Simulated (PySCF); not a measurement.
PySCF 2.14 output of an unrestricted wB97M-V calculation on a single atom or ion in cc-pVDZ-X2C (9s8p6d4f1g, 100 functions), with scalar relativity by spin-free X2C-1e:

```
SCF conv_tol = 1e-09
number electrons alpha = 45  beta = 44
    N. Mardirossian and M. Head-Gordon.,  J. Chem. Phys. 144, 214110 (2016)
cycle= 1 E= -26450.2894467214  delta_E= -0.00729  |g|= 0.0247  |ddm|= 0.241
cycle= 2 E= -26450.2904353743  delta_E= -0.000989  |g|= 0.0108  |ddm|= 0.108
cycle= 3 E= -26450.2910611088  delta_E= -0.000626  |g|= 0.00891  |ddm|= 0.0808
cycle= 4 E= -26450.2915791202  delta_E= -0.000518  |g|= 0.00772  |ddm|= 0.0742
cycle= 5 E= -26450.2926422327  delta_E= -0.00106  |g|= 0.00651  |ddm|= 0.18
cycle= 6 E= -26450.29335678  delta_E= -0.000715  |g|= 0.00608  |ddm|= 0.132
cycle= 7 E= -26450.2938802383  delta_E= -0.000523  |g|= 0.00594  |ddm|= 0.098
cycle= 8 E= -26450.295886053  delta_E= -0.00201  |g|= 0.00951  |ddm|= 0.687
cycle= 9 E= -26450.2952241571  delta_E= 0.000662  |g|= 0.00472  |ddm|= 0.405
cycle= 10 E= -26450.2959192615  delta_E= -0.000695  |g|= 0.00381  |ddm|= 0.435
cycle= 11 E= -26450.2959707363  delta_E= -5.15e-05  |g|= 0.000424  |ddm|= 0.0693
cycle= 12 E= -26450.2959707518  delta_E= -1.55e-08  |g|= 0.000377  |ddm|= 0.0231
cycle= 13 E= -26450.2959716028  delta_E= -8.51e-07  |g|= 0.000141  |ddm|= 0.016
cycle= 14 E= -26450.2959717404  delta_E= -1.38e-07  |g|= 1.88e-05  |ddm|= 0.00502
cycle= 15 E= -26450.2959717427  delta_E= -2.28e-09  |g|= 8.4e-06  |ddm|= 0.000923
cycle= 16 E= -26450.2959717432  delta_E= -5.64e-10  |g|= 1.4e-06  |ddm|= 0.000326
converged SCF energy = -26450.2959717432  <S^2> = 1.2668093  2S+1 = 2.4631762
```

The run itself started from symmetry-adapted Hartree-Fock orbitals and held the occupation by maximum overlap, on a logarithmic radial grid, so the iterations belong to that start.

Which element, charge and spin multiplicity is this?

Th+ (thorium, charge +1), multiplicity 2; the state was [Rn] 6d1 7s2, 2D determinant.

⟨L²⟩ = 7.97 against 6 for a pure D term, so this real determinant mixes terms. Spin-orbit coupling, absent here, splits the open shell strongly. ⟨S²⟩ = 1.27 against 0.75 shows spin contamination. The s, p, d and f populations moved away from the nominal configuration during the SCF.
